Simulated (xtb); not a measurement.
C2H8FNSi2, SMILES F[C@H]([SiH3])/N=C\[SiH3]. All values are semi-empirical tight-binding results from xtb (GFN2-xTB unless named), good for trends rather than for accurate numbers. Coordinates come from a GFN2-xTB optimisation. The structure was generated by enumeration; whether it is a known compound was not checked. One conformer was computed; it need not be the lowest.

Estimate the properties. (Estimate from the structure and the level; the computed values follow.)


```
Quantity                                        Value
--------------------------------------  -------------
orbital gap                                   2.81 eV
dipole moment                                  1.43 D
zero-point energy                       54.7 kcal/mol
G − E(el) at 298.15 K (modified RRHO)   33.4 kcal/mol
static polarisability (D4 model)           91.4 bohr³
solvation energy, GFN2-xTB/ALPB(water)  -1.9 kcal/mol
solvation energy, GFN2-xTB/ALPB(dmso)   -4.9 kcal/mol
```
